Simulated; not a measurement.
All-electron atom: Mo II in [Kr] 4d5.

Calculated with a radial shooting solver on a logarithmic mesh with Libxc functionals: scalar-relativistic Kohn-Sham, OLYP, spin-unpolarised, spherical densities, finite nucleus; Fermi nuclear charge, rms radius 4.4091 fm.

Energy parts (hartree):
total: -4049.96505
kinetic: 4175.78023
electron-nucleus: -9750.35800
Hartree: 1649.70567
exchange-correlation: -125.09296

Orbitals (lengths in bohr, moments of r in powers of bohr; <r^-3> diverges for s and p1/2):
orbital  occ.  eigenvalue (hartree)  <r^-3>      <r>
1s          2             -728.6143       -  0.03517
2s          2             -103.2158       -   0.1537
2p          6             -92.31847    2551   0.1339
3s          2             -17.78708       -   0.4286
3p          6             -14.21336   425.3   0.4301
3d         10              -8.40373   56.61   0.4144
4s          2              -2.61228       -    1.109
4p          6              -1.66391   59.86    1.237
4d          5              -0.37662   3.820    1.878
5s          0              -0.34934       -    3.375
5p          0              -0.21634   3.515    4.412

The highest occupied level is 4d at -10.248 eV. The density falls to 0.001 e/bohr^3 at r = 3.99 bohr. Summed over all electrons, <r^2> = 39.06 bohr^2, which gives a Langevin (diamagnetic) susceptibility term of -30.9 x 10^-6 cm^3/mol. For comparison, the ionisation energy in NIST's Atomic Spectra Database is 16.2 eV (semi-empirical). In exact Kohn-Sham theory the highest level is minus the ionisation energy, but local and semilocal functionals leave it too shallow, through self-interaction and a potential that decays too fast; potentials with the right tail come closer.

Beside tabulated values, note that spin-unpolarised runs miss the spin-polarisation part of the exchange energy of open shells.

Run time: the calculation behind this took 0.1 s of wall time on one thread (processor not recorded).
